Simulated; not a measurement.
Ra3+, 85 electrons, occupied as [Hg] 6p5. Calculated with a radial shooting solver on a logarithmic mesh with Libxc functionals: scalar-relativistic Kohn-Sham, r2SCAN, spin-polarised, spherical densities, finite nucleus; open shells are filled with parallel spins first (spin-orbit coupling, left out, can overturn this in heavy ions); meta-GGA in the generalised Kohn-Sham scheme; Fermi nuclear charge, rms radius 5.7211 fm. Some entries of the table are withheld. Estimate them.

| orbital | occ. | eigenvalue (Ry) | <r^2> (bohr^2) | <1/r> (bohr^-1) |
|---|---|---|---|---|
| 1s up | 1 | -7663.463 | 0.0002964 | 113.5 |
| 1s down | 1 | -7663.459 | 0.0002964 | 113.5 |
| 2s up | 1 | -1412.429 | 0.004452 | 26.74 |
| 2s down | 1 | -1412.428 | 0.004452 | 26.74 |
| 2p up | 3 | -1190.698 | 0.003897 | 22.83 |
| 2p down | 3 | -1190.695 | 0.003897 | 22.83 |
| 3s up | 1 | -352.7423 | 0.02849 | 9.898 |
| 3s down | 1 | -352.7410 | 0.02849 | 9.898 |
| 3p up | 3 | -290.2062 | 0.03010 | 8.782 |
| 3p down | 3 | -290.2045 | 0.03010 | 8.782 |
| 3d up | 5 | -231.9588 | 0.02503 | 8.179 |
| 3d down | 5 | -231.9570 | 0.02503 | 8.179 |
| 4s up | 1 | -88.50985 | 0.1333 | 4.292 |
| 4s down | 1 | -88.50639 | 0.1333 | 4.292 |
| 4p up | 3 | -67.96746 | 0.1540 | 3.819 |
| 4p down | 3 | -67.96402 | 0.1540 | 3.819 |
| 4d up | 5 | -45.87674 | 0.1698 | 3.444 |
| 4d down | 5 | -45.87280 | 0.1698 | 3.444 |
| 4f up | 7 | -22.04296 | 0.1773 | 3.085 |
| 4f down | 7 | -22.03860 | 0.1772 | 3.085 |
| 5s up | 1 | -19.90536 | 0.6011 | 1.883 |
| 5s down | 1 | -19.89573 | 0.6015 | 1.883 |
| 5p up | 3 | -13.77695 | 0.7659 | 1.631 |
| 5p down | 3 | -13.77055 | 0.7657 | 1.630 |
| 5d up | 5 | -6.98251 | 1.127 | 1.324 |
| 5d down | 5 | -6.97177 | 1.121 | 1.326 |
| 6s up | 1 | -4.37881 | 3.068 | 0.7863 |
| 6s down | 1 | -4.30941 | 3.055 | 0.7901 |
| 6p up | 3 | (1) | 4.416 | 0.6433 |
| 6p down | 2 | (2) | 4.440 | 0.6428 |
| 6d up | 0 | -1.43274 | 8.501 | 0.4643 |
| 6d down | 0 | -1.37997 | 8.902 | 0.4534 |
| 7s up | 0 | -1.34104 | 14.28 | (3) |
| 7s down | 0 | -1.32102 | 14.79 | (4) |
| 5f up | 0 | (5) | 4.152 | 0.7139 |
| 5f down | 0 | (6) | 4.200 | 0.7173 |

Answer. 
(1) 6p up eigenvalue (Ry): -2.93380
(2) 6p down eigenvalue (Ry): -2.85743
(3) 7s up <1/r> (bohr^-1): 0.3658
(4) 7s down <1/r> (bohr^-1): 0.3567
(5) 5f up eigenvalue (Ry): -1.31923
(6) 5f down eigenvalue (Ry): -1.26998

Time and hardware: the run behind this took 0.32 s of wall time on one thread (processor not recorded).
